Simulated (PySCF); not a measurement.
PySCF input file for FH₇OSi₃, SMILES O[Si@@H](F)[SiH2][SiH3], CAM-B3LYP/def2-TZVP. Geometry optimised at r2SCAN-D4/def2-SVP. The structure was generated by enumeration; whether it is a known compound was not checked. One conformer was computed; it need not be the lowest.

```python
import numpy as np
from pyscf import gto, scf, dft, lo
from pyscf.data import radii
from pyscf.prop.polarizability import rks as pol

mol = gto.M(
    atom='''
    O    -1.04674471    1.54475890   -0.50450020
    Si   -1.34011100    0.22093686    0.45199311
    F    -2.14084379   -0.90941420   -0.41084856
    Si    0.79551731   -0.57993798    0.95682373
    Si    2.14006914   -0.01167073   -0.88076430
    H    -1.79527961    2.08910551   -0.77885920
    H    -2.24674426    0.56425050    1.58761458
    H     1.31068234    0.07652923    2.20067435
    H     0.75620816   -2.05899022    1.17835320
    H     2.28192492    1.47279340   -0.94652160
    H     3.49906411   -0.62462798   -0.76302404
    H     1.49903982   -0.50299797   -2.13733403
    ''',
    basis='def2-TZVP',
    charge=0,
    spin=0,
    max_memory=1600,
    verbose=4,
)
mf = dft.RKS(mol, xc='cam-b3lyp').density_fit(auxbasis='def2-universal-jkfit')
mf.grids.level = 3
mf.conv_tol = 1e-10
mf.max_cycle = 100
mf.kernel()
mf.analyze()

dm = mf.make_rdm1()
dma, dmb = (dm[0], dm[1]) if dm.ndim == 3 else (dm / 2, dm / 2)
S, Zs, sl = mol.intor('int1e_ovlp'), mol.atom_charges(), mol.aoslice_by_atom()[:, 2:]
def atom_sum(d, blocks=sl):
    return np.array([d[p0:p1].sum() for p0, p1 in blocks])
pop = {'Mulliken': (atom_sum(np.diag(dma @ S)), atom_sum(np.diag(dmb @ S)))}
for name, c in (('lowdin', lo.orth_ao(mol, 'lowdin', pre_orth_ao=None)), ('meta_lowdin', lo.orth_ao(mol, 'meta_lowdin'))):
    c = S @ c
    pop[name] = (atom_sum(np.diag(c.T @ dma @ c)), atom_sum(np.diag(c.T @ dmb @ c)))
orbo = mf.mo_coeff[:, mf.mo_occ > 0]
c = S @ lo.vec_lowdin(lo.iao.iao(mol, orbo), S)
ref = lo.iao.reference_mol(mol).aoslice_by_atom()[:, 2:]
pop['IAO'] = (atom_sum(np.diag(c.T @ dma @ c), ref), atom_sum(np.diag(c.T @ dmb @ c), ref))
for name, (a, b) in pop.items():
    print(name, 'charges', (Zs - a - b).round(4), 'spin', (a - b).round(4))
PS, RS = (dma + dmb) @ S, (dma - dmb) @ S
mayer = np.array([[(PS[a:b, c:d] * PS[c:d, a:b].T + RS[a:b, c:d] * RS[c:d, a:b].T).sum() for c, d in sl] for a, b in sl])
c = S @ lo.orth_ao(mol, 'lowdin', pre_orth_ao=None)
wa, wb = c.T @ dma @ c, c.T @ dmb @ c
wiberg = np.array([[2 * (wa[a:b, e:f]**2 + wb[a:b, e:f]**2).sum() for e, f in sl] for a, b in sl])
for i in range(mol.natm):
    for j in range(i):
        if max(mayer[i, j], wiberg[i, j]) > 0.1:
            print(f'bond order {mol.atom_symbol(j)}{j + 1}-{mol.atom_symbol(i)}{i + 1}: Mayer {mayer[i, j]:.3f}, Wiberg (Lowdin) {wiberg[i, j]:.3f}')
# multipoles about the centre of nuclear charge
Zn = np.array([gto.charge(mol.atom_pure_symbol(i)) for i in range(mol.natm)])
O = Zn @ mol.atom_coords() / Zn.sum()
R = mol.atom_coords() - O
with mol.with_common_orig(O):
    r, rr = mol.intor('int1e_r'), mol.intor('int1e_rr').reshape(3, 3, mol.nao, mol.nao)
dip = (Zs @ R - np.einsum('xij,ij->x', r, dma + dmb)) * 2.541746473
q2 = np.einsum('a,ax,ay->xy', Zs, R, R) - np.einsum('xyij,ij->xy', rr, dma + dmb)
quad = (1.5 * q2 - 0.5 * np.trace(q2) * np.eye(3)) * 1.3450342
print('dipole / D', dip.round(4), 'traceless quadrupole (Buckingham) / D A', quad.round(4))
# charges fitted to the electrostatic potential on shells of 1.4 to 2.0 van der Waals radii
rv = radii.VDW[Zn]
leb = dft.LebedevGrid.MakeAngularGrid(50)[:, :3]
pts = np.vstack([p for s in (1.4, 1.6, 1.8, 2.0) for i in range(mol.natm) for p in [mol.atom_coord(i) + s * rv[i] * leb]
                 for p in [p[(np.linalg.norm(p[:, None] - mol.atom_coords(), axis=2) >= s * rv - 1e-6).all(1)]]])
A = 1 / np.linalg.norm(pts[:, None] - mol.atom_coords(), axis=2)
V = A @ Zs - np.hstack([np.einsum('gij,ij->g', mol.intor('int1e_grids', grids=p), dma + dmb) for p in np.array_split(pts, 40)])
n = mol.natm
esp = np.linalg.solve(np.block([[A.T @ A, np.ones((n, 1))], [np.ones((1, n)), np.zeros((1, 1))]]), np.r_[A.T @ V, mol.charge])[:n]
print('ESP charges', esp.round(4))
p = pol.Polarizability(mf)
p.max_cycle_cphf = 60
try:
    alpha = p.polarizability()
except RuntimeError as err:
    print('polarisability failed:', err)
```

Program output:

```
PySCF version 2.14.0

[INPUT] verbose = 4
[INPUT] num. atoms = 12
[INPUT] num. electrons = 66
[INPUT] charge = 0
[INPUT] spin (= nelec alpha-beta = 2S) = 0
[INPUT] symmetry False subgroup None
[INPUT] Mole.unit = angstrom
[INPUT] Symbol           X                Y                Z      unit          X                Y                Z       unit  Magmom
[INPUT]  1 O     -1.046744710000   1.544758900000  -0.504500200000 AA   -1.978060824237   2.919171249484  -0.953367207788 Bohr   0.0
[INPUT]  2 Si    -1.340111000000   0.220936860000   0.451993110000 AA   -2.532442766517   0.417510156221   0.854143188090 Bohr   0.0
[INPUT]  3 F     -2.140843790000  -0.909414200000  -0.410848560000 AA   -4.045608438576  -1.718543771790  -0.776391257072 Bohr   0.0
[INPUT]  4 Si     0.795517310000  -0.579937980000   0.956823730000 AA    1.503309843251  -1.095923951433   1.808134799185 Bohr   0.0
[INPUT]  5 Si     2.140069140000  -0.011670730000  -0.880764300000 AA    4.044144562233  -0.022054483374  -1.664403307294 Bohr   0.0
[INPUT]  6 H     -1.795279610000   2.089105510000  -0.778859200000 AA   -3.392586779916   3.947837259220  -1.471830577598 Bohr   0.0
[INPUT]  7 H     -2.246744260000   0.564250500000   1.587614580000 AA   -4.245731323339   1.066278910649   3.000156747566 Bohr   0.0
[INPUT]  8 H      1.310682340000   0.076529230000   2.200674350000 AA    2.476830658904   0.144619285224   4.158671810855 Bohr   0.0
[INPUT]  9 H      0.756208160000  -2.058990220000   1.178353200000 AA    1.429026315561  -3.890927608958   2.226764826005 Bohr   0.0
[INPUT] 10 H      2.281924920000   1.472793400000  -0.946521600000 AA    4.312213135620   2.783176164067  -1.788666594985 Bohr   0.0
[INPUT] 11 H      3.499064110000  -0.624627980000  -0.763024040000 AA    6.612272860195  -1.180375811940  -1.441906462059 Bohr   0.0
[INPUT] 12 H      1.499039820000  -0.502997970000  -2.137334030000 AA    2.832774709617  -0.950528404512  -4.038975953413 Bohr   0.0

nuclear repulsion = 362.849522919184
number of shells = 89
number of NR pGTOs = 337
number of NR cGTOs = 215
basis = def2-TZVP
ecp = {}


[settings echo left out]
init E= -1047.82303677315
  HOMO = -0.289209762548415  LUMO = -0.0271376880082523  gap/eV = 7.13134
cycle= 1 E= -1047.80112611835  delta_E= 0.0219  |g|= 0.893  |ddm|=  2.5
  HOMO = -0.276301454716489  LUMO = 0.00709014027850213  gap/eV = 7.71148
cycle= 2 E= -1047.7022462383  delta_E= 0.0989  |g|= 1.23  |ddm|= 0.963
  HOMO = -0.341562529247574  LUMO = 0.0142594943704189  gap/eV = 9.68241
cycle= 3 E= -1047.93935719281  delta_E= -0.237  |g|= 0.045  |ddm|= 0.57
  HOMO = -0.336811793141627  LUMO = 0.019905179705028  gap/eV = 9.70676
cycle= 4 E= -1047.93981367021  delta_E= -0.000456  |g|= 0.0173  |ddm|= 0.0501
  HOMO = -0.33880804800782  LUMO = 0.0189685088367353  gap/eV = 9.73560
cycle= 5 E= -1047.93986269528  delta_E= -4.9e-05  |g|= 0.00853  |ddm|= 0.0144
  HOMO = -0.338765805079701  LUMO = 0.0190891282018696  gap/eV = 9.73773
cycle= 6 E= -1047.93987380355  delta_E= -1.11e-05  |g|= 0.00253  |ddm|= 0.00518
  HOMO = -0.338700379771889  LUMO = 0.0191111723943951  gap/eV = 9.73655
cycle= 7 E= -1047.93987494697  delta_E= -1.14e-06  |g|= 0.000404  |ddm|= 0.00167
  HOMO = -0.3387680195156  LUMO = 0.0190886089231697  gap/eV = 9.73777
cycle= 8 E= -1047.93987499882  delta_E= -5.18e-08  |g|= 7.88e-05  |ddm|= 0.000467
  HOMO = -0.338759722441966  LUMO = 0.0190963873037362  gap/eV = 9.73776
cycle= 9 E= -1047.93987500267  delta_E= -3.84e-09  |g|= 2.06e-05  |ddm|= 0.000154
  HOMO = -0.33876342535643  LUMO = 0.0190945413688253  gap/eV = 9.73781
cycle= 10 E= -1047.93987500289  delta_E= -2.21e-10  |g|= 4.79e-06  |ddm|= 3.78e-05
  HOMO = -0.338762758817723  LUMO = 0.0190949531088363  gap/eV = 9.73780
cycle= 11 E= -1047.9398750029  delta_E= -1.23e-11  |g|= 3.23e-06  |ddm|= 8.64e-06
  HOMO = -0.338763018183454  LUMO = 0.0190947846619288  gap/eV = 9.73781
Extra cycle  E= -1047.9398750029  delta_E= 9.09e-13  |g|= 3.88e-06  |ddm|= 3.89e-06
converged SCF energy = -1047.9398750029
**** SCF Summaries ****
Total Energy =                       -1047.939875002900408
Nuclear Repulsion Energy =             362.849522919183983
One-electron Energy =                -2175.086923993946129
Two-electron Energy =                  764.297526071861739
Two-electron Coulomb Energy =          848.786404306177019
DFT Exchange-Correlation Energy =      -84.488878234315280
HOMO-LUMO gap [eV] =                     9.737806813494762
**** MO energy ****
MO #1   energy= -66.2381618262211  occ= 2
MO #2   energy= -66.1805710967338  occ= 2
MO #3   energy= -66.1801607005712  occ= 2
MO #4   energy= -24.7419463751213  occ= 2
MO #5   energy= -19.2197920858924  occ= 2
MO #6   energy= -5.39439449575685  occ= 2
MO #7   energy= -5.34672689839732  occ= 2
MO #8   energy= -5.34582562122429  occ= 2
MO #9   energy= -3.75469618387516  occ= 2
MO #10  energy= -3.7529840126643   occ= 2
MO #11  energy= -3.75140931798936  occ= 2
MO #12  energy= -3.70470896261679  occ= 2
[...]
pop of  1 Si 5py          0.00219
pop of  1 Si 5pz          0.00146
pop of  1 Si 6px          0.00008
pop of  1 Si 6py          0.00020
pop of  1 Si 6pz          0.00014
pop of  1 Si 3dxy         0.01216
pop of  1 Si 3dyz         0.01054
pop of  1 Si 3dz^2        0.01464
pop of  1 Si 3dxz         0.01105
pop of  1 Si 3dx2-y2      0.01603
pop of  1 Si 4dxy         0.00303
pop of  1 Si 4dyz         0.00323
pop of  1 Si 4dz^2        0.00141
pop of  1 Si 4dxz         0.00371
pop of  1 Si 4dx2-y2      0.00255
pop of  1 Si 4f-3         0.00069
pop of  1 Si 4f-2         0.00088
pop of  1 Si 4f-1         0.00110
pop of  1 Si 4f+0         0.00022
pop of  1 Si 4f+1         0.00071
pop of  1 Si 4f+2         0.00107
pop of  1 Si 4f+3         0.00076
pop of  2 F 1s            1.99996
pop of  2 F 2s            1.84588
pop of  2 F 3s            0.00247
pop of  2 F 4s            0.00051
pop of  2 F 5s            0.00007
pop of  2 F 2px           1.90164
pop of  2 F 2py           1.86049
pop of  2 F 2pz           1.88717
pop of  2 F 3px           0.00327
pop of  2 F 3py           0.00180
pop of  2 F 3pz           0.00191
pop of  2 F 4px           0.00037
pop of  2 F 4py           0.00077
pop of  2 F 4pz           0.00040
pop of  2 F 3dxy          0.00199
pop of  2 F 3dyz          0.00220
pop of  2 F 3dz^2         0.00111
pop of  2 F 3dxz          0.00140
pop of  2 F 3dx2-y2       0.00136
pop of  2 F 4dxy          0.00035
pop of  2 F 4dyz          0.00039
pop of  2 F 4dz^2         0.00017
pop of  2 F 4dxz          0.00026
pop of  2 F 4dx2-y2       0.00022
pop of  2 F 4f-3          0.00003
pop of  2 F 4f-2          0.00008
pop of  2 F 4f-1          0.00004
pop of  2 F 4f+0          0.00003
pop of  2 F 4f+1          0.00002
pop of  2 F 4f+2          0.00004
pop of  2 F 4f+3          0.00004
pop of  3 Si 1s           1.99999
pop of  3 Si 2s           1.99963
pop of  3 Si 3s           1.12976
pop of  3 Si 4s           0.00219
pop of  3 Si 5s           0.00025
pop of  3 Si 2px          1.99983
pop of  3 Si 2py          1.99983
pop of  3 Si 2pz          1.99983
pop of  3 Si 3px          0.92924
pop of  3 Si 3py          0.87207
pop of  3 Si 3pz          0.90279
pop of  3 Si 4px          0.00789
pop of  3 Si 4py          0.00689
pop of  3 Si 4pz          0.00703
pop of  3 Si 5px          0.00035
pop of  3 Si 5py          0.00044
pop of  3 Si 5pz          0.00025
pop of  3 Si 6px          0.00003
pop of  3 Si 6py          0.00006
pop of  3 Si 6pz          0.00005
pop of  3 Si 3dxy         0.00520
pop of  3 Si 3dyz         0.00566
pop of  3 Si 3dz^2        0.00639
pop of  3 Si 3dxz         0.00587
pop of  3 Si 3dx2-y2      0.00858
pop of  3 Si 4dxy         0.00052
pop of  3 Si 4dyz         0.00104
pop of  3 Si 4dz^2        0.00152
pop of  3 Si 4dxz         0.00135
pop of  3 Si 4dx2-y2      0.00185
pop of  3 Si 4f-3         0.00130
pop of  3 Si 4f-2         0.00020
pop of  3 Si 4f-1         0.00058
pop of  3 Si 4f+0         0.00010
pop of  3 Si 4f+1         0.00122
pop of  3 Si 4f+2         0.00058
pop of  3 Si 4f+3         0.00033
pop of  4 Si 1s           1.99999
pop of  4 Si 2s           1.99963
pop of  4 Si 3s           1.10558
pop of  4 Si 4s           0.00291
pop of  4 Si 5s           0.00021
pop of  4 Si 2px          1.99983
pop of  4 Si 2py          1.99983
pop of  4 Si 2pz          1.99983
pop of  4 Si 3px          0.85257
pop of  4 Si 3py          0.84845
pop of  4 Si 3pz          0.86292
pop of  4 Si 4px          0.00816
pop of  4 Si 4py          0.00858
pop of  4 Si 4pz          0.00841
pop of  4 Si 5px          0.00061
pop of  4 Si 5py          0.00050
pop of  4 Si 5pz          0.00030
pop of  4 Si 6px          0.00007
pop of  4 Si 6py          0.00007
pop of  4 Si 6pz          0.00005
pop of  4 Si 3dxy         0.00481
pop of  4 Si 3dyz         0.00307
pop of  4 Si 3dz^2        0.00545
pop of  4 Si 3dxz         0.00851
pop of  4 Si 3dx2-y2      0.00745
pop of  4 Si 4dxy         0.00096
pop of  4 Si 4dyz         0.00069
pop of  4 Si 4dz^2        0.00218
pop of  4 Si 4dxz         0.00089
pop of  4 Si 4dx2-y2      0.00202
pop of  4 Si 4f-3         0.00091
pop of  4 Si 4f-2         0.00010
pop of  4 Si 4f-1         0.00054
pop of  4 Si 4f+0         0.00005
pop of  4 Si 4f+1         0.00122
pop of  4 Si 4f+2         0.00015
pop of  4 Si 4f+3         0.00003
pop of  5 H 1s            0.62950
pop of  5 H 2s            0.00670
pop of  5 H 3s            0.00590
pop of  5 H 2px           0.00109
pop of  5 H 2py           0.00107
pop of  5 H 2pz           0.00128
pop of  6 H 1s            1.12126
pop of  6 H 2s            0.00339
pop of  6 H 3s            0.00125
pop of  6 H 2px           0.00215
pop of  6 H 2py           0.00048
pop of  6 H 2pz           0.00267
pop of  7 H 1s            1.06438
pop of  7 H 2s            0.00243
pop of  7 H 3s            0.00044
pop of  7 H 2px           0.00045
pop of  7 H 2py           0.00064
pop of  7 H 2pz           0.00235
pop of  8 H 1s            1.06179
pop of  8 H 2s            0.00256
pop of  8 H 3s            0.00040
pop of  8 H 2px           0.00003
pop of  8 H 2py           0.00334
pop of  8 H 2pz           0.00012
pop of  9 H 1s            1.06948
pop of  9 H 2s            0.00274
pop of  9 H 3s            0.00046
pop of  9 H 2px           0.00006
pop of  9 H 2py           0.00376
pop of  9 H 2pz           0.00003
pop of  10 H 1s           1.07713
pop of  10 H 2s           0.00246
pop of  10 H 3s           0.00048
pop of  10 H 2px          0.00310
pop of  10 H 2py          0.00063
pop of  10 H 2pz          0.00004
pop of  11 H 1s           1.07216
pop of  11 H 2s           0.00272
pop of  11 H 3s           0.00048
pop of  11 H 2px          0.00071
pop of  11 H 2py          0.00040
pop of  11 H 2pz          0.00272
 [note: PySCF takes these on meta-Lowdin orbitals]
 ** Mulliken atomic charges  **
charge of    0O =     -0.75089
charge of    1Si =      1.06076
charge of    2F =     -0.51646
charge of    3Si =      0.09931
charge of    4Si =      0.26249
charge of    5H =      0.35446
charge of    6H =     -0.13120
charge of    7H =     -0.07069
charge of    8H =     -0.06824
charge of    9H =     -0.07652
charge of   10H =     -0.08383
charge of   11H =     -0.07919
Dipole moment(X, Y, Z, Debye): -0.45903,  1.30839,  0.66599
Mulliken charges [-0.5195  0.6053 -0.3294  0.0257  0.1107  0.3226 -0.0669 -0.0294 -0.0232
 -0.0293 -0.0374 -0.0291] spin [0. 0. 0. 0. 0. 0. 0. 0. 0. 0. 0. 0.]
lowdin charges [-0.121  -0.031  -0.0251  0.0699  0.1267  0.1811 -0.0518 -0.0234 -0.0225
 -0.032  -0.0386 -0.0325] spin [0. 0. 0. 0. 0. 0. 0. 0. 0. 0. 0. 0.]
meta_lowdin charges [-0.7509  1.0608 -0.5165  0.0993  0.2625  0.3545 -0.1312 -0.0707 -0.0682
 -0.0765 -0.0838 -0.0792] spin [0. 0. 0. 0. 0. 0. 0. 0. 0. 0. 0. 0.]
IAO charges [-0.7979  1.1726 -0.5509  0.1421  0.3563  0.3706 -0.1687 -0.0987 -0.096
 -0.1066 -0.1136 -0.1092] spin [0. 0. 0. 0. 0. 0. 0. 0. 0. 0. 0. 0.]
bond order O1-Si2: Mayer 1.182, Wiberg (Lowdin) 1.690
bond order Si2-F3: Mayer 1.062, Wiberg (Lowdin) 1.677
bond order Si2-Si4: Mayer 0.929, Wiberg (Lowdin) 1.070
bond order Si2-Si5: Mayer 0.022, Wiberg (Lowdin) 0.112
bond order Si4-Si5: Mayer 0.948, Wiberg (Lowdin) 1.153
bond order O1-H6: Mayer 0.878, Wiberg (Lowdin) 1.015
bond order Si2-H6: Mayer 0.030, Wiberg (Lowdin) 0.107
bond order Si2-H7: Mayer 0.926, Wiberg (Lowdin) 0.926
bond order Si4-H8: Mayer 0.938, Wiberg (Lowdin) 0.927
bond order Si4-H9: Mayer 0.945, Wiberg (Lowdin) 0.930
bond order Si5-H10: Mayer 0.951, Wiberg (Lowdin) 0.961
bond order Si5-H11: Mayer 0.952, Wiberg (Lowdin) 0.961
bond order Si5-H12: Mayer 0.952, Wiberg (Lowdin) 0.960
dipole / D [-0.459   1.3084  0.666 ] traceless quadrupole (Buckingham) / D A [[-8.0000e-04 -8.6403e+00  4.1330e-01]
 [-8.6403e+00  1.1057e+00 -2.1440e+00]
 [ 4.1330e-01 -2.1440e+00 -1.1049e+00]]
ESP charges [-0.6812  0.6174 -0.2938  0.0893  0.1813  0.4557 -0.1152 -0.0533 -0.0479
 -0.0465 -0.0637 -0.042 ]
Isotropic polarizability 86.4512763737
Polarizability anisotropy 18.9596516353
 [note: both in bohr^3. PySCF takes this anisotropy from the diagonal elements alone, so it depends on the axes; the off-diagonal elements (xy -3.73, xz -9.43, yz -4.24) make the true, rotation-invariant anisotropy considerably larger]
```

The calculation finished and met its thresholds.

Cost: about 80 core-seconds (a rough figure).
